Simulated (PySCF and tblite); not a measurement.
The numbers below are computed, except where a source is named.
¹⁹F shifts (ppm against CFCl3, high frequency positive) of molecules with one F atom, averaged over conformers at 298.15 K: GIAO PBE0/6-31G* on GFN2-xTB geometries, unscaled (PySCF, tblite).

**Question.** Order them from the most to the least shielded.
A. COC(=O)c1cccc(CF)c1 (F bonded to C that bears C, F, H, H)
B. C[Si](C)(C)[C@@H]1C=CC=C1CF (F bonded to C that bears C, F, H, H)
C. CC(F)(c1ccccc1)c1ccccc1 (F bonded to C that bears C, C, C, F)
D. N#Cc1ccc(F)cc1C#N (F bonded to C that bears C, C, F)
E. C#C[C@@]1(F)CCC[S@](=O)C1 (F bonded to C that bears C, C, C, F)
F. C=C/C=C(F)/C=C\COC (F bonded to C that bears C, C, F)

**Answer.** A (-249 ppm), B (-213 ppm), C (-171 ppm), E (-147 ppm), F (-118 ppm), D (-95 ppm).

Absolute values at such a level can be off by tens of ppm, and so can differences between unlike surroundings.

For scale, the study of COC(=O)c1cccc(CF)c1 took 110 s on 1 thread of Arm Neoverse V1, on a host shared with other jobs (rough), launched as `OMP_NUM_THREADS=1 python ens_run.py task.json out`.
